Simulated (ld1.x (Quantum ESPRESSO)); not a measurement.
# Th (Z = 90) ultrasoft: all-electron and pseudo phase curves

```json
{
  "Element": "thorium (Th)",
  "Generator": "ld1.x (Quantum ESPRESSO) 7.5",
  "Type": "ultrasoft",
  "Functional": "LDA (PZ)",
  "Relativity": "scalar-relativistic",
  "Frozen core": "[Xe] 4f14 5d10",
  "Valence charge": "12",
  "Reference configuration": "5f0 6s2 6p6 6d2 7s1 7p0 (charge +1)",
  "Partial waves": "6s (bound): rcut 2.45, rcutus 3.05 bohr; 7s (bound): rcut 2.45, rcutus 3.05 bohr; 6p (bound): rcut 2.85, rcutus 3.60 bohr; 7p (bound, empty): rcut 2.85, rcutus 3.60 bohr; 6d (bound): rcut 2.75, rcutus 3.05 bohr; 6d channel at 0.05 Ry: rcut 2.75, rcutus 3.05 bohr; 5f (bound, empty): rcut 1.10, rcutus 1.45 bohr; 5f channel at -0.35 Ry: rcut 1.10, rcutus 1.45 bohr",
  "Local potential": "all-electron potential smoothed inside 2.30 bohr (lloc = -1)",
  "Core correction": "none",
  "Augmentation charge": "PSQ, inside the norm-conserving radii"
}
```

The phase is arctan(r·u′/u) with u = r·R(r), unwrapped; energies in Ry, scanned from -6 to 5 Ry. A pole is an energy at which the radial function vanishes at the test radius. The pseudo phase is shifted by a multiple of π to meet the all-electron one at the reference energy, and phase errors are pseudo minus all-electron; the curves can meet again beyond the range given. Levels narrower than the energy grid can be missing from the lists of poles.

For each channel, where are the poles, and over which energies does the pseudopotential scatter like the atom?

```
channel  radius (bohr)  reference energy (Ry)  poles, all-electron      poles, pseudo  unbroken range about the reference energy with phases within 0.05 rad  phase error 1 Ry above the reference energy (rad)
      s           3.88                  -0.71    -3.83, 0.24, 4.73  -3.83, 0.24, 3.66                                                              below 1.9                                             +0.000
      p           3.88                  -0.42          -2.13, 1.29        -2.14, 0.98                                                            -2.2 to 0.0                                             -0.047
      d           3.88                  -0.65          -0.32, 3.01        -0.32, 2.87                                                              below 3.7                                             -0.000
      f           3.88                  -0.74          -0.70, 1.75        -0.70, 1.75                                                        the whole range                                             -0.000
```

The ghost test of this file was not conclusive. Its overlap operator is not positive definite in a basis up to 400 Ry (lowest eigenvalue p -0.26), so the file is unfit for use: the generalised eigenproblem breaks down once the basis is large enough, and its test numbers describe a broken file.

Phases in the p channel:

```
E (Ry)  all-electron  pseudo
 -6.00         1.457   1.458
 -5.74         1.454   1.455
 -5.48         1.450   1.452
 -5.22         1.446   1.448
 -4.96         1.442   1.445
 -4.70         1.438   1.441
 -4.44         1.433   1.436
 -4.18         1.427   1.432
 -3.92         1.421   1.426
 -3.66         1.413   1.420
 -3.40         1.404   1.413
 -3.14         1.393   1.406
 -2.88         1.377   1.399
 -2.62         1.351   1.394
 -2.36         1.274   1.482
 -2.10        -1.632  -1.669
 -1.84        -1.759  -1.790
 -1.58        -1.804  -1.827
 -1.32        -1.851  -1.869
 -1.06        -1.916  -1.929
 -0.80        -2.024  -2.033
 -0.54        -2.254  -2.256
 -0.28        -2.898  -2.906
 -0.02        -3.919  -3.969
  0.24        -4.353  -4.402
  0.50        -4.523  -4.570
  0.76        -4.612  -4.660
  1.02        -4.669  -4.721
  1.28        -4.711  -4.771
  1.54        -4.746  -4.818
  1.80        -4.779  -4.870
  2.06        -4.814  -4.936
  2.32        -4.854  -5.037
  2.58        -4.909  -5.225
  2.84        -4.996  -5.685
  3.10        -5.172  -6.647
  3.36        -5.689  -7.253
  3.62        -6.886  -7.485
  3.88        -7.418  -7.597
  4.14        -7.595  -7.662
  4.40        -7.680  -7.706
  4.66        -7.731  -7.737
  4.92        -7.766  -7.760
```

Timing: the calculation behind this took 1.7 s on one thread (processor not recorded).
